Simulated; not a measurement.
Reactions of `[CH3][In]([OH])[F]`.

Computed with an electronic-structure code on PBE0-D4/def2-TZVP structures; ΔE is electronic, products minus reactants. CCSD(T)/CBS is the MP2 limit (def2-TZVPP, def2-QZVPP) plus CCSD(T) − MP2 in def2-TZVPP, frozen cores. This one scheme is used for every species. Functionals use def2-TZVPP. def2 core potentials past Kr. For Ga, In, Y outer-core shells are correlated without core-valence functions, which leaves a few kJ/mol of doubt a bond. Scalar relativity is left out up to krypton. One conformer a species, not always the lowest. Close contacts that the SMILES don't draw, and that count in the energies: O···In 2.38 Å in `[CH3][In]([F])[O][Si](O)(O)O`.

```json
{"reaction": "`[CH3][In]([OH])[F]` + `[CH3][Al]([NH2])[Cl]` → `C[NH][Al]([CH3])[Cl]` + `[OH][InH][F]`", "r2SCAN-D4 (kcal/mol)": "17.7", "HF/CBS(def2) (kcal/mol)": "15.4"}
{"reaction": "`[CH3][In]([OH])[F]` + `O[Si](O)(O)O` → `[CH3][In]([F])[O][Si](O)(O)O` + H₂O", "r2SCAN-D4 (kcal/mol)": "-12.3", "HF/CBS(def2) (kcal/mol)": "-8.3"}
{"reaction": "`[CH3][In]([OH])[F]` + `[GaH3]` → `[CH3][In]([OH])[GaH2]` + H–F", "r2SCAN-D4 (kcal/mol)": "1.9", "HF/CBS(def2) (kcal/mol)": "6.2"}
{"reaction": "`[CH3][In]([OH])[F]` + `[NH2][Y]([NH2])[OH]` → `C[O][Y]([NH2])[NH2]` + `[OH][InH][F]`", "r2SCAN-D4 (kcal/mol)": "19.5", "HF/CBS(def2) (kcal/mol)": "15.8"}
```

(1) Give the CCSD(T)/CBS values in the same order. (An estimate is asked.)

Largest T1 diagnostic: 0.017, for `[OH][InH][F]`.

## Answers

(1) The calculation gave: 19.1, -14.0, -0.3, 21.8 kcal/mol.

Wall-clock times of runs on species here (2 to 14 atoms): PBE0-D4/def2-TZVPP single point (12 runs), 0.15 to 10 s each on 2 to 4 threads, plus one NVIDIA H100 GPU for one of the runs; PBE0-D4/def2-TZVP vibrational analysis (11 runs), 0.8 s to 7 min each on 2 to 4 threads, plus one NVIDIA H100 GPU for 2 of the runs. They ran on various AMD EPYC and Arm Neoverse processors (where recorded). Some hosts and some GPUs were shared, and the program was a development build.
